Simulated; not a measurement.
The numbers below are computed, except where a source is named.
Species: Np. Configuration: [Hg] 5f4 6p5 6d1 7s2 7d1 (not the ground configuration). Code: a radial shooting solver on a logarithmic mesh with Libxc functionals. Model: Dirac Kohn-Sham, PBE, spin-unpolarised, spherical densities, point nucleus; open shells are shared between the two j in proportion to 2j + 1.

Normalised radial functions P(r) = r R(r) (large component), r in bohr:

r,5f5/2,6d3/2,7p3/2
0.0009117,0.0000,0.0000,0.0004
0.001087,0.0000,0.0000,0.0005
0.001296,0.0000,0.0000,0.0007
0.001546,0.0000,0.0001,0.0009
0.001843,0.0000,0.0001,0.0013
0.002198,0.0000,0.0001,0.0017
0.002621,0.0000,0.0002,0.0024
0.003125,0.0000,0.0003,0.0032
0.003727,0.0000,0.0004,0.0043
0.004444,0.0000,0.0006,0.0058
0.005299,0.0000,0.0009,0.0078
0.006319,0.0000,0.0014,0.0103
0.007535,0.0001,0.0022,0.0136
0.009057,0.0001,0.0033,0.0178
0.0108,0.0002,0.0050,0.0227
0.01288,0.0004,0.0076,0.0284
0.01536,0.0007,0.0113,0.0348
0.01831,0.0012,0.0167,0.0415
0.02184,0.0023,0.0243,0.0477
0.02604,0.0040,0.0347,0.0523
0.03105,0.0071,0.0486,0.0537
0.03702,0.0124,0.0662,0.0501
0.04415,0.0211,0.0871,0.0398
0.05264,0.0352,0.1097,0.0218
0.06277,0.0571,0.1305,-0.0034
0.07485,0.0896,0.1441,-0.0324
0.08926,0.1354,0.1433,-0.0586
0.1064,0.1958,0.1202,-0.0731
0.1269,0.2687,0.0700,-0.0670
0.1513,0.3468,-0.0053,-0.0360
0.1805,0.4161,-0.0929,0.0147
0.2152,0.4563,-0.1691,0.0686
0.2566,0.4440,-0.2042,0.1013
0.306,0.3601,-0.1741,0.0917
0.3649,0.1974,-0.0738,0.0348
0.4351,-0.0331,0.0737,-0.0506
0.5188,-0.3014,0.2208,-0.1263
0.6186,-0.5640,0.3108,-0.1514
0.7377,-0.7741,0.2995,-0.1039
0.8797,-0.8971,0.1762,0.0047
1.049,-0.9222,-0.0315,0.1326
1.251,-0.8622,-0.2710,0.2268
1.492,-0.7424,-0.4851,0.2458
1.779,-0.5918,-0.6294,0.1743
2.121,-0.4373,-0.6833,0.0272
2.549,-0.2940,-0.6495,-0.1664
3.04,-0.1858,-0.5547,-0.3421
3.625,-0.1076,-0.4271,-0.4661
4.322,-0.0561,-0.2933,-0.5110
5.154,-0.0257,-0.1776,-0.4763
6.146,-0.0101,-0.0936,-0.3863
7.329,-0.0034,-0.0424,-0.2771
8.739,-0.0009,-0.0165,-0.1793
10.42,-0.0002,-0.0053,-0.1010
12.43,0.0000,-0.0014,-0.0481
14.82,0.0000,-0.0003,-0.0181
17.67,0.0000,0.0000,-0.0052
21.07,0.0000,0.0000,-0.0011
25.12,0.0000,0.0000,-0.0002
29.96,0.0000,0.0000,0.0000
35.72,0.0000,0.0000,0.0000

5f5/2: eigenvalue -11.632 eV, 1 radial node at r = 0.425 bohr, <r> = 1.33 bohr, 90 % of the charge inside 2.14 bohr. 6d3/2: eigenvalue -7.436 eV, 3 radial nodes at r = 0.150, 0.400, 1.02 bohr, <r> = 2.66 bohr, 90 % of the charge inside 4.03 bohr. 7p3/2 (empty): eigenvalue -3.234 eV, 5 radial nodes at r = 0.0614, 0.172, 0.393, 0.874, 2.18 bohr, <r> = 5.13 bohr, 90 % of the charge inside 7.60 bohr.

The calculation behind this took 0.38 s (wall time) on one thread (processor not recorded).
